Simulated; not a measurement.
The numbers below are computed, except where a source is named.
Q: The mean radii <r> (bohr) of the occupied orbitals of an atom or ion are listed with their occupations. Level of theory: scalar-relativistic Kohn-Sham, exchange-only LDA, spin-polarised, spherical densities, point nucleus (a radial shooting solver on a logarithmic mesh with Libxc functionals).

orbital  occ.      <r>
1s up       1  0.01278
1s down     1  0.01278
2s up       1  0.05365
2s down     1  0.05365
2p up       3  0.05065
2p down     3  0.05065
3s up       1   0.1376
3s down     1   0.1376
3p up       3   0.1424
3p down     3   0.1424
3d up       5   0.1295
3d down     5   0.1295
4s up       1   0.2799
4s down     1   0.2800
4p up       3   0.2965
4p down     3   0.2965
4d up       5   0.2958
4d down     3   0.2959

Name the element and its charge. Open shells, if any, are filled with parallel spins first.

A: Z = 96, curium, charge +52: Cm52+ in [Kr] 4d8. The 1s radius gives Z: for a bare nucleus <r> = (2 gamma + 1)/(2Z) with gamma = sqrt(1 - (Z/c)^2), 0.01264 bohr for Z = 96, and screening makes it slightly larger (0.01278 here). The occupations add up to 44, and the charge is Z minus that.

Time and hardware: the calculation behind this took 0.27 s (wall time) on one thread (processor not recorded).
